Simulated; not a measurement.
CH3BO (SMILES B.[C-]#[O+]) moved off its minimum; all values from the program, cores frozen in correlated methods.
(charge 0, multiplicity 1)
```xyz
6

B     -1.23619    -0.04392    -0.44702
H     -1.84519    -0.52509     0.62672
H     -1.59210     1.09894    -0.66684
H     -1.21888    -0.78720    -1.40978
O      1.23290     0.02691     0.40346
C      0.06834    -0.06961     0.05927
```

### Question
Give the forces (eV/Å), the total energy and the dipole at CCSD(T)/cc-pVTZ.

### Answer

```json
[
 {"atom": "B1", "Fx": "-4.620", "Fy": "-0.747", "Fz": "-0.022"},
 {"atom": "H2", "Fx": "0.574", "Fy": "0.455", "Fz": "-1.482"},
 {"atom": "H3", "Fx": "0.278", "Fy": "-0.304", "Fz": "0.108"},
 {"atom": "H4", "Fx": "-0.187", "Fy": "0.057", "Fz": "0.274"},
 {"atom": "O5", "Fx": "-6.724", "Fy": "-0.950", "Fz": "-1.639"},
 {"atom": "C6", "Fx": "10.679", "Fy": "1.490", "Fz": "2.760"}
]
```
Energy -139.7034 hartree, dipole 0.90 D.
